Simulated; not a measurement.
Input:

Input:
```yaml
crystal:
  periodic: [false, false, false]
  atoms:
    - {symbol: C, position_ang: [2.77616163, 0.31506577, 0.60664913]}
    - {symbol: C, position_ang: [1.48679175, 0.70505045, -0.11000687]}
    - {symbol: C, position_ang: [0.50044226, -0.46052923, -0.22882614]}
    - {symbol: C, position_ang: [-0.75577904, -0.08482832, -0.98636312]}
    - {symbol: C, position_ang: [-1.96883042, -0.08565058, -0.49905318]}
    - {symbol: C, position_ang: [-2.70199203, -0.38278692, 0.73448850]}
    - {symbol: H, position_ang: [3.46175583, 1.16109360, 0.68121114]}
    - {symbol: H, position_ang: [2.57144713, -0.03772224, 1.62043515]}
    - {symbol: H, position_ang: [3.29368606, -0.48796003, 0.07628498]}
    - {symbol: H, position_ang: [0.99930535, 1.52871545, 0.41898870]}
    - {symbol: H, position_ang: [1.71942894, 1.08065244, -1.11126882]}
    - {symbol: H, position_ang: [0.24157218, -0.82494142, 0.76838452]}
    - {symbol: H, position_ang: [0.99235984, -1.29150501, -0.74737966]}
    - {symbol: H, position_ang: [-0.59886121, 0.22509733, -2.01955893]}
    - {symbol: H, position_ang: [-2.02291840, -0.70922923, 1.53516525]}
    - {symbol: H, position_ang: [-3.24239954, 0.49534805, 1.09690899]}
    - {symbol: H, position_ang: [-3.43614092, -1.17747585, 0.57949888]}
basis:
  gaussian:
    orbitals: def2-TZVPD
hamiltonian:
  xc: {name: PBE-QIDH}
magnetization: {spin_polarized: true, initial_magnetization: 1}
correlation: {electrons: outside_noble_gas}
```

**Question.** What final total energy does it print?

**Answer.** -234.91327 Eh (PBE-QIDH/def2-TZVPD). The basis has 321 functions.

It need not be the lowest isomer of its formula.
